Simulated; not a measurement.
Reaction (formal exchange of groups at the Si–S bond): `[CH3][AlH][SiH2]S` + `C=C1C=C1` → `[CH3][AlH][SiH3]` + `C=C1C=C1S`

Isolated molecules relaxed with PBE0-D4/def2-TZVP; ΔE leaves out vibrations. CBS: MP2 limit from def2 TZ/QZ plus the TZ coupled-cluster correction, frozen cores. Functionals use def2-TZVPP. One conformer a species, not always the lowest.

```tsv
level	ΔE (kJ/mol)	difference from CCSD(T)/CBS
PBE0-D4	69.1	-9.0
B2PLYP	70.0	-8.1
PBE	61.9	-16.2
HF/def2-TZVPP	83.6	5.5
MP2/def2-TZVPP	72.1	-6.0
SCS-MP2/def2-TZVPP	72.4	-5.7
CCSD(T)/def2-TZVPP	73.4	-4.7
MP2/def2-QZVPP	74.9	-3.2
HF/CBS(def2)	83.7	5.6
MP2/CBS(def2)	76.8	-1.3
CCSD(T)/CBS	78.1	0
```

Largest T1 diagnostic among the species: 0.013.

From PBE to PBE0 (25 % exact exchange), in def2-TZVPP and without D4, ΔE moves by +7.5 kJ/mol. In def2-TZVPP, CCSD(T) changes the Hartree–Fock value by −10.2 kJ/mol (the triples alone add −2.9 kJ/mol) and MP2 changes it by −11.5 kJ/mol.

CCSD(T)/CBS has its own doubt, a few kJ/mol and more with outer-core shells, so smaller differences from it don't rank the levels.

Wall-clock times of runs on species here (8 to 11 atoms): PBE0-D4/def2-TZVPP single point (4 runs), 2.2 to 4 s each on 2 to 4 threads; PBE0-D4/def2-TZVP vibrational analysis (3 runs), 77 s to 2.9 min each on 2 threads. The processor was Arm Neoverse V1 (where recorded). Some hosts were shared, so the times are rough. The program was a development build.
